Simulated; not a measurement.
Program: an electronic-structure code.

Input file:

```yaml
accuracy: low
crystal:
  lattice:
    - [0.0, 5.43, 5.43]
    - [5.43, 0.0, 5.43]
    - [5.43, 5.43, 0.0]
  atoms:
    - { symbol: Si, position: [0.00255151, 0.01478457, -0.03154445] }
    - { symbol: Si, position: [0.14869698, 0.12983813, 0.09300574] }
    - { symbol: Si, position: [0.0101397, 0.02761121, 0.4502484] }
    - { symbol: Si, position: [0.11821682, 0.14828716, 0.59002347] }
    - { symbol: Si, position: [0.01077649, 0.52295839, -0.01414759] }
    - { symbol: Si, position: [0.12966301, 0.64489916, 0.14210089] }
    - { symbol: Si, position: [-0.03462563, 0.51615629, 0.50194273] }
    - { symbol: Si, position: [0.11615629, 0.68514525, 0.591648] }
    - { symbol: Si, position: [0.51622348, 0.04529137, -0.03786288] }
    - { symbol: Si, position: [0.64780652, 0.14297257, 0.11426944] }
    - { symbol: Si, position: [0.50897356, 0.04233036, 0.48271571] }
    - { symbol: Si, position: [0.64587822, 0.18572515, 0.59413952] }
    - { symbol: Si, position: [0.49013649, 0.52045337, -0.00621557] }
    - { symbol: Si, position: [0.63281633, 0.6799652, 0.07230399] }
    - { symbol: Si, position: [0.48392786, 0.55747793, 0.45797954] }
    - { symbol: Si, position: [0.60513548, 0.64969447, 0.62541267] }
    - { symbol: Al, position: [0.23851166, 0.30310967, 0.72569428], spin: 1.0 }
magnetization:
  spin_polarized: true
basis:
  ecutwfc: 420.0
kpoints:
  mp_grid: { grid: [2, 2, 2] }
hamiltonian:
  xc: pbesol
  pseudopotentials: { kind: paw, paw: { folder: soft_1 } }
scf:
  occupations: { method: fermi_dirac, width: 0.02 }
  lower_state_search: "off"
  max_iter: 87
md:
  timestep: 2
  n_steps: 25
  ensemble: nve
  temperature: 840.0
  initial_velocities: maxwell_boltzmann
  seed: 269204
  friction: 0.01
```

Launched with:

```bash
$ dft run input.yaml --threads 1 --pin off --max-ram 3072MiB --backend cpu --events-out ev --progress --plain --runs-dir out
```

Task: Does this input run?

Result: The program refused the input.

```
Error: invalid value for `md.friction`: only applies to ensemble: nvt_langevin or npt_langevin — drop it or switch ensemble
```

Cost: the PBEsol dynamics run behind this (17 atoms in its input) lasted 0.02 s of wall time on one thread of Arm Neoverse V1. The host was shared, so the time is rough. The program was a development build.
